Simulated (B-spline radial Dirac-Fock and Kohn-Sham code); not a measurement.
## Binding energies of Cm

System: neutral curium, configuration [Rn] 5f6 6d1 7s2 7p1 (an excited configuration); nuclear rms radius 5.8153 fm (A = 247).

These are calculated numbers from a B-spline atomic structure program; the model is Dirac-Fock (average of configuration) total-energy differences with a finite nucleus, the Breit interaction including its frequency dependence, and self-energy and vacuum-polarisation corrections. Correlation and solid-state effects are left out. Energies are counted from the vacuum level.

All terms are in eV, carry their sign (relaxation lowers the binding energy) and add up to the binding energy; ⟨r⟩ is the mean radius of the orbital in the initial state.

| subshell | −ε (Koopmans) | relaxation | Gaunt | retardation | self-energy | vacuum polarisation | binding energy | ⟨r⟩ (bohr) |
| --- | --- | --- | --- | --- | --- | --- | --- | --- |
| K | 129213.2 | -110.62 | -617.46 | 60.02 | -406.75 | 108.30 | 128246.7 | 0.013 |
| L1 | 24738.0 | -66.97 | -76.77 | 6.06 | -68.49 | 17.71 | 24549.5 | 0.053 |
| L2 | 23865.0 | -73.14 | -129.00 | 11.86 | -7.46 | 2.43 | 23669.7 | 0.043 |
| L3 | 19120.7 | -66.16 | -79.81 | 19.48 | -6.34 | -0.52 | 18987.4 | 0.053 |
| M1 | 6428.7 | -39.00 | -15.45 | 1.24 | -16.09 | 4.17 | 6363.6 | 0.138 |
| M2 | 6031.1 | -40.73 | -25.85 | 1.91 | -2.17 | 0.63 | 5964.9 | 0.129 |
| M3 | 4915.1 | -36.87 | -15.47 | 3.99 | -1.70 | -0.16 | 4864.9 | 0.148 |
| M4 | 4295.4 | -40.77 | -11.49 | 1.14 | 1.00 | -0.19 | 4245.1 | 0.128 |
| M5 | 4076.2 | -39.53 | -8.08 | 1.25 | 0.45 | -0.17 | 4030.1 | 0.134 |
| N1 | 1735.6 | -19.47 | -3.60 | 0.29 | -4.34 | 1.13 | ? | 0.298 |
| N2 | 1552.7 | -19.70 | -6.14 | 0.43 | -0.49 | 0.16 | 1527.0 | 0.296 |
| N3 | 1251.9 | -17.67 | -3.28 | 0.97 | -0.37 | -0.06 | 1231.5 | 0.332 |
| N4 | 961.9 | -18.06 | -1.91 | 0.15 | 0.32 | -0.06 | 942.3 | 0.328 |
| N5 | 907.1 | -17.47 | -1.08 | 0.19 | 0.18 | -0.06 | 888.8 | 0.338 |
| N6 | 524.6 | -18.50 | 0.06 | -0.11 | 0.29 | -0.05 | 506.3 | 0.324 |
| N7 | 510.0 | -18.19 | 0.44 | -0.10 | 0.24 | -0.05 | 492.3 | 0.330 |
| O1 | 417.9 | -9.03 | -0.78 | 0.05 | -1.09 | 0.29 | 407.3 | 0.617 |
| O2 | 342.1 | -8.74 | -1.33 | 0.08 | -0.08 | 0.03 | 332.1 | 0.639 |
| O3 | 267.6 | -7.67 | -0.61 | 0.21 | -0.05 | -0.02 | 259.5 | 0.715 |
| O4 | 153.2 | -6.88 | -0.20 | 0.01 | 0.10 | -0.02 | 146.2 | 0.790 |
| O5 | 141.8 | -6.57 | -0.04 | 0.02 | 0.07 | -0.02 | 135.2 | 0.817 |
| O6,7 | 21.10 | -4.28 | 0.17 | -0.03 | 0.06 | -0.01 | 17.01 | 1.167 |
| P1 | 73.81 | -2.99 | -0.13 | 0.01 | -0.22 | 0.06 | 70.54 | 1.349 |
| P2 | 48.42 | -2.74 | -0.21 | 0.01 | 0.00 | 0.00 | 45.48 | 1.483 |
| P3 | 34.66 | -2.17 | -0.07 | 0.03 | 0.01 | -0.01 | 32.45 | 1.712 |
| P4,5 | 8.44 | -1.02 | 0.02 | 0.00 | 0.02 | -0.01 | 7.45 | 2.675 |
| Q1 | 8.07 | -0.41 | -0.01 | 0.00 | -0.02 | 0.01 | 7.64 | 3.690 |
| Q2,3 | 3.93 | -0.12 | -0.01 | 0.00 | 0.01 | 0.00 | 3.82 | 5.560 |

**Question.** Which binding energy belongs in the row of N1?

**Answer.** 1709.6 eV, the sum of the terms in that row (to rounding).

For the deepest level, K (1s), the Breit terms make up -0.435 % of the binding energy, QED -0.233 % and orbital relaxation -0.086 %.

Spin-orbit splittings: 2p 4682.3 eV, 3p 1099.9 eV, 3d 214.9 eV, 4p 295.5 eV, 4d 53.54 eV, 4f 13.97 eV, 5p 72.60 eV, 5d 11.01 eV.
